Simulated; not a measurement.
`CCC[AsH2]` + H₂O → `OCC[AsH2]` + CH₄ at 600 K and 1 bar (formal hydrolysis of a C–C bond).

Computed with an electronic-structure code on PBE0-D4/def2-TZVP structures; ΔE is electronic, products minus reactants. CCSD(T)/CBS is the MP2 limit (def2-TZVPP, def2-QZVPP) plus CCSD(T) − MP2 in def2-TZVPP, frozen cores. This one scheme is used for every species. For As outer-core shells are correlated without core-valence functions, which leaves a few kJ/mol of doubt a bond. Scalar relativity is left out up to krypton. One conformer a species, not always the lowest.

```json
{"species": "`CCC[AsH2]`", "CCSD(T)/CBS energy (Eh)": "-2354.57738", "H − E (kJ/mol)": "348.8", "S (J/(mol·K))": "426.8"}
{"species": "H₂O", "CCSD(T)/CBS energy (Eh)": "-76.37941", "H − E (kJ/mol)": "76.8", "S (J/(mol·K))": "212.8"}
{"species": "`OCC[AsH2]`", "CCSD(T)/CBS energy (Eh)": "-2390.47824", "H − E (kJ/mol)": "283.3", "S (J/(mol·K))": "415.8"}
{"species": "CH₄", "CCSD(T)/CBS energy (Eh)": "-40.46206", "H − E (kJ/mol)": "140.4", "S (J/(mol·K))": "215.7"}
```

H − E and S are ideal-gas, rigid-rotor, harmonic terms from PBE0-D4/def2-TZVP, for one conformer and one mirror image of each species. 1 Eh = 2625.50 kJ/mol, R = 8.31446 J/(mol·K).

Task: By hand: ΔE, ΔH, ΔS and ΔG.

Result: ΔE = (-2390.47824) + (-40.46206) − (-2354.57738) − (-76.37941) = 0.01649 Eh = 43.3 kJ/mol. Δ(H − E) = 283.3 + 140.4 − 348.8 − 76.8 = -1.9, so ΔH = 41.4 kJ/mol. ΔS = 415.8 + 215.7 − 426.8 − 212.8 = -8.1 J/(mol·K). ΔG = 41.4 − 600 × (-8.1)/1000 = 46.3 kJ/mol.

Task: By hand: the equilibrium constant, and the temperature at which ΔG would vanish if ΔH and ΔS stayed fixed.

Result: log₁₀ K = −ΔG/(RT ln 10) = -4.0. ΔH and −TΔS have one sign here, so there is no such temperature.

The number of gas molecules stays the same, so ΔS is small and ΔH decides. A doubt of 5 kJ/mol in ΔE shifts log₁₀ K by 0.4 here. Other conformers and mirror images would add mixing entropy, several J/(mol·K) or more a flexible species. These are equilibria of isolated gas molecules and say nothing of rates. Largest T1 diagnostic: 0.011 (customary marks: 0.02 for closed shells, 0.045 for open ones).

ΔS is within the doubt of such terms, so its sign, and with it that verdict, could turn.

Wall-clock times of runs on species here (3 to 13 atoms): PBE0-D4/def2-TZVPP single point (4 runs), 0.2 to 3.9 s each on 2 to 4 threads; CCSD(T)/def2-QZVPP single point (2 runs), 1.4 to 4.8 s each on 2 threads; PBE0-D4/def2-TZVP relaxation (4 runs), 0.8 to 40 s each on 2 to 4 threads; MP2/def2-QZVPP single point (2 runs), 11 to 26 s each on 4 threads; CCSD(T)/def2-TZVPP single point (4 runs), 0.3 s to 3 min each on 2 to 4 threads; PBE0-D4/def2-TZVP vibrational analysis (4 runs), 0.8 s to 3 min each on 2 to 4 threads. The processor was AMD EPYC 9R45 (where recorded). Some hosts were shared, so the times are rough. The program was a development build.
